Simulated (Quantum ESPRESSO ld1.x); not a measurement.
Question: These are the eigenvalues of the occupied orbitals of an atom or ion with whole-number occupations (hartree). Method: scalar-relativistic Kohn-Sham, LDA (Slater exchange, VWN5 correlation), spin-polarised, spherical densities, point nucleus; computed with ld1.x of Quantum ESPRESSO 7.5.

orbital  eigenvalue
1s         -5525.83
2s         -1076.55
2p         -854.369
3s         -280.261
3p         -220.097
3d         -176.656
4s         -75.3626
4p         -55.8354
4d         -39.2916
4f         -22.7631
5s         -17.4246
5p         -11.1097
5d         -5.38442
6s         -2.36402
6p         -0.95055
5f         -0.21872
7s         -0.15965

Which element is it, and in what charge state? The configuration may be excited. Open shells, if any, are filled with parallel spins first.

Answer: Z = 102, nobelium, charge 0: No in [Rn] 5f14 7s2. The list shows which subshells hold electrons but not how many an open one holds; the 1s level, -5525.8 hartree, gives Z - s = 105.1 by -(Z - s)^2/2, which with screening and relativity narrows Z to a few neighbours, and the depths of the outer levels then fix element, charge and occupations together.

Time and hardware: the calculation behind this needed 1.6 s on one thread of Intel Xeon at 2.6 GHz. The host was shared, so the time is rough.
